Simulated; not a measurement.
`NCN[SiH3]` + `N[SiH2][SiH2]F` → `N[SiH2][SiH](F)[SiH3]` + `NCN`  (formal exchange of groups at the Si–N bond)

Gas-phase electronic energies from the program, PBE0-D4/def2-TZVP geometries. CCSD(T)/CBS adds triple-zeta CCSD(T) − MP2 to the extrapolated MP2 energy (def2 sets, frozen cores). DFT in def2-TZVPP. B3LYP here is the variant with VWN-RPA as its local correlation; programs differ in this. Each species was taken in one conformer, which may not be the lowest.

(1) Is it downhill or uphill in electronic energy at CCSD(T)/CBS, and by how much? (Estimate.)

(2) What do these levels give: r2SCAN-D4, ωB97M-V, PBE, r2SCAN, B3LYP, HF/def2-QZVPP? (Best estimate.)

Largest T1 diagnostic among the species: 0.013.

## Answers

(1) The program gave: Uphill: ΔE = +11.1 kcal/mol.

(2) Computed: r2SCAN-D4 9.1, ωB97M-V 11.9, PBE 5.8, r2SCAN 9.1, B3LYP 10.7, HF/def2-QZVPP 15.8 kcal/mol.

In def2-TZVPP, CCSD(T) changes the Hartree–Fock value by −4.3 kcal/mol (the triples alone add −0.7 kcal/mol) and MP2 changes it by −2.1 kcal/mol. From PBE to PBE0 (25 % exact exchange), in def2-TZVPP and without D4, ΔE moves by +1.9 kcal/mol.

Wall times of runs on species here (9 to 13 atoms): PBE0-D4/def2-TZVPP single point (4 runs), 1.9 to 5.5 s each; CCSD(T)/def2-TZVPP single point (4 runs), 33 s to 5.9 min each. They ran on 2 to 4 threads of Arm Neoverse V1 or Arm Neoverse V2. The hosts were shared, so the times are rough. The program was a development build.
